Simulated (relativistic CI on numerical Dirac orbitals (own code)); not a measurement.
**What each ingredient does to the levels of Db57+**

Base calculation: Dirac-Coulomb-Breit CI, separate exchange-only KLI orbitals for each configuration, model QED, unscaled Slater integrals.

CI space (outside the closed core [Ar] 3d10): 4s²4p⁶4d¹⁰4f², 4s²4p⁶4d⁹4f³, 4s²4p⁵4d¹⁰4f³, 4s²4p⁶4d¹⁰4f5s, 4s²4p⁶4d¹⁰4f5p, 4s²4p⁶4d¹⁰5s², 4s4p⁶4d¹⁰4f³, 4s²4p⁶4d⁹4f²5s, 4s²4p⁶4d¹⁰5s5p, 4s²4p⁶4d¹⁰4f5d, 4s²4p⁶4d⁹4f²5p, 4s²4p⁶4d¹⁰4f5f, 4s²4p⁶4d¹⁰4f5g, 4s²4p⁶4d¹⁰5p5d, 4s²4p⁵4d¹⁰4f²5s, 4s²4p⁶4d¹⁰4f6s, 4s²4p⁶4d¹⁰4f6p, 4s²4p⁶4d¹⁰4f6d, 4s²4p⁶4d¹⁰4f6f, 4s4p⁶4d¹⁰4f5s², 4s²4p⁶4d¹⁰4f7s, 4s4p⁶4d¹⁰4f²5s, 4s²4p⁶4d¹⁰4f7p, 4s²4p⁶4d¹⁰5s5d, 4s²4p⁶4d⁹5s²5d, 4s²4p⁶4d¹⁰5p², 4s²4p⁶4d⁹5s5p², 4p⁶4d¹⁰4f⁴, 4p⁶4d⁹4f⁵, 4p⁵4d¹⁰4f⁵, 4p⁶4d⁹4f⁴5s, 4s²4p⁶4d¹⁰5d², 4s²4p⁶4d⁹5s5d², 4p⁶4d¹⁰4f²5s², 4p⁶4d⁹4f³5s², 4p⁵4d¹⁰4f³5s², 4p⁶4d¹⁰4f5s²5p. Double excitations out of closed p, d and f shells are left out; levels of such configurations are missing from the list, as are those of other unlisted configurations, and high levels can miss mixing partners. These lack a partner that the ground configuration has and come out too high: 4s²4p⁶4d⁹4f²5p, 4s²4p⁵4d¹⁰4f²5s.

The lowest level and the first level of each name with at least 55 % of one term (blank where a level has no safe partner in the second run):

| Level | Base (cm⁻¹) | Shift (cm⁻¹) |
| --- | --- | --- |
| 4s²4p⁶4d¹⁰4f² ³H4 | 0 | 0 |
| 4s²4p⁶4d¹⁰4f² ³F2 | 48105 | -23014 |
| 4s²4p⁶4d¹⁰4f² ³P0 | 175287 | -56715 |
| 4s²4p⁶4d¹⁰4f² ³H5 | 252164 | -252164 |
| 4s²4p⁶4d¹⁰4f² ³F3 | 279980 | -254889 |
| 4s²4p⁶4d¹⁰4f² ¹I6 | 336723 |  |
| 4s²4p⁶4d¹⁰4f² ³P1 | 377113 | -258542 |
| 4s²4p⁶4d¹⁰4f² ³H6 | 534856 |  |
| 4s²4p⁶4d¹⁰4f² ³F4 | 540569 |  |
| 4s²4p⁶4d¹⁰4f² ¹S0 | 740714 | -459098 |
| 4s²4p⁶4d⁹4f³ ⁵G°2 | 2895485 | -134927 |

At this charge energies of transitions that change n are usually good to better than 1 %, and those within a shell (Δn = 0) to a few per cent.

One thing was changed in a second run, which moved the levels as shown. Which?
A. QED terms removed
B. configuration mixing switched off
C. Breit term removed
D. only the first configuration
E. non-relativistic limit

E. Non-relativistic limit. Without relativity the fine structure collapses and s electrons lose their extra binding.

LS names give the leading component of a level, which can be under half, so a name can repeat, a term be missing and a line seem to break the LS rules.

Timing: of two timed runs behind this, the shorter needed 7.8 s of wall time and the longer 11 s, on one thread of Arm Neoverse V2. The hosts were shared, so the times are rough.
